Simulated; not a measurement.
The structure below was handed to an optimiser as a first guess. C2H4OSi2, drawn as C[si]1[siH]c1=O.

```xyz
9

C      1.5671     1.0452    -0.1122
Si     1.8224    -0.7436    -0.0058
Si     0.0721     0.0351     0.0238
C     -1.7861    -0.1288     0.0672
O      2.0746     2.1912    -0.2190
H      2.7103    -1.9154     0.0187
H     -2.0635    -1.0285     0.6538
H     -2.1720    -0.2280    -0.9681
H     -2.2251     0.7728     0.5415
```
Charge 0, spin multiplicity 1.

Question: Where does a relaxation with PBE0/def2-TZVP, restricted as run take it?

Answer: After 19 energy evaluations the energy has fallen by 18.2 kcal/mol and the intended bonds are there. The end point (Cs): minimum.

Final geometry:
Distances (Å): C1–Si2 1.932, C1–Si3 1.898, C1–O5 1.188, Si2–Si3 2.116, Si2–H6 1.511, Si3–C4 1.876, C4–H7 1.093, C4–H8 1.092, C4–H9 1.092; angles (°): Si2–C1–Si3 67.1, Si2–C1–O5 145.2, Si3–C1–O5 147.7, C1–Si2–Si3 55.7, C1–Si2–H6 152.4, Si3–Si2–H6 151.9, C1–Si3–Si2 57.2, C1–Si3–C4 144.7, Si2–Si3–C4 158.0, Si3–C4–H7 109.4, Si3–C4–H8 110.2, Si3–C4–H9 110.2, H7–C4–H8 109.1, H7–C4–H9 109.1, H8–C4–H9 108.8.

Another start of this set ends 71.8 kcal/mol lower at this level (bonds 1 C–C, 2 C–H, 2 C–Si, 2 H–Si, 2 O–Si; Cs). Bonds are judged by distance (1.2 times the sum of covalent radii, 1.32 for bridging hydrogen, 1.5 where pieces are held stiffly; atoms across a flat four-ring of two O, N, S or halogen bridges, and doubly bridged s-block atoms, are not joined).
